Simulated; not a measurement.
Task: Excited configurations of Pa II: one electron is placed in a higher orbital outside [Rn] 5f2 6d1. The ground configuration is [Rn] 5f2 7s2. Method: Dirac Kohn-Sham, PBE, spin-unpolarised, spherical densities, finite nucleus; open shells fill j = l - 1/2 first; Fermi nuclear charge, rms radius 5.6995 fm; computed with a radial shooting solver on a logarithmic mesh with Libxc functionals. Excitation = E - E(ground); binding = E(ion) - E, where the ion is the core of charge +2; n* = 2/sqrt(2 binding) in atomic units, and the quantum defect is n - n*.

outer orbital  excitation (eV)  binding (eV)     n*  quantum defect  eigenvalue (eV)  <r> (bohr)
6f5/2                    9.083         3.543  3.919           2.081           -2.492       8.646
7s1/2                    0.887        11.739  2.153           4.847           -9.043       3.850
7p1/2                    4.034         8.592  2.517           4.483           -6.410       4.665
7f5/2                   10.225         2.401  4.761           2.239           -1.806       14.76

Estimate the row for 7d3/2.

Result: excitation (eV) 7.980; binding (eV) 4.646; n* 3.423; quantum defect 3.577; eigenvalue (eV) -3.485; <r> (bohr) 7.761. The Delta-SCF ionisation energy is 12.626 eV (NIST Atomic Spectra Database: 11.9 eV, semi-empirical). Self-interaction in the functional shifts the binding energies and quantum defects, so they are the method's values and not measured ones. Spin polarisation and multiplet splitting are left out, so open shells lie too high by an amount that depends on their filling.

Beside tabulated values, note that spin-unpolarised runs miss the spin-polarisation part of the exchange energy of open shells.

Run times: 7 timed runs behind this needed 0.26 to 0.31 s of wall time each (median 0.3 s), on one thread of Arm Neoverse N1. The hosts were shared with other jobs, which can slow a run.
